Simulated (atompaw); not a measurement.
# Building the PAW (atompaw) potential for O (Z = 8) (PBE, scalar-relativistic).

atompaw 4.2.0.5 input, output lines left out:

```
O 8
GGA-PBE scalarrelativistic loggrid 1500 logderivrange -4 5 226
2 2 0 0 0 0
2 1 4
0 0 0
c
v
v
2
1.80 1.35 1.35 1.75
y
2.25
n
y
0.85
n
y
0.25
n
custom polynom gramschmidtortho sinc
bessel
1.80
1.80
1.80
1.80
1.80
```

All-electron outer shells of the reference configuration (PBE, scalar-relativistic, ld1.x):

```json
{"shell": "1s", "level (eV)": "-514.70", "outermost node (bohr)": "–", "outermost maximum (bohr)": "0.13"}
{"shell": "2s", "level (eV)": "-23.96", "outermost node (bohr)": "0.28", "outermost maximum (bohr)": "0.87"}
{"shell": "2p", "level (eV)": "-9.03", "outermost node (bohr)": "–", "outermost maximum (bohr)": "0.82"}
```

Calculated quality:

```json
{
  "Cutoffs needed": "21 Ry and 40 Ry (the cutoffs (Ry, on a coarse ladder) from which the occupation-weighted sum of valence levels, in a spherical-Bessel basis at the reference potential, stays within 10 and 1 mRy of its value at 400 Ry)",
  "Ghost test": "no extra level below or beside the all-electron valence levels (s, p, d, f tested) (spherical-Bessel basis up to 400 Ry, 20 bohr box)",
  "Lowest eigenvalue of the overlap operator": "0.93 (p channel)",
  "Overlap eigenvalues printed by atompaw (projector basis)": "0.223, 1.33, 7.84, 8.34, 25.3",
  "Share of each valence orbital outside the PAW sphere": "2s 11 %, 2p 19 %"
}
```

Generation and tests took about 1.7 s on one core of a shared server CPU.
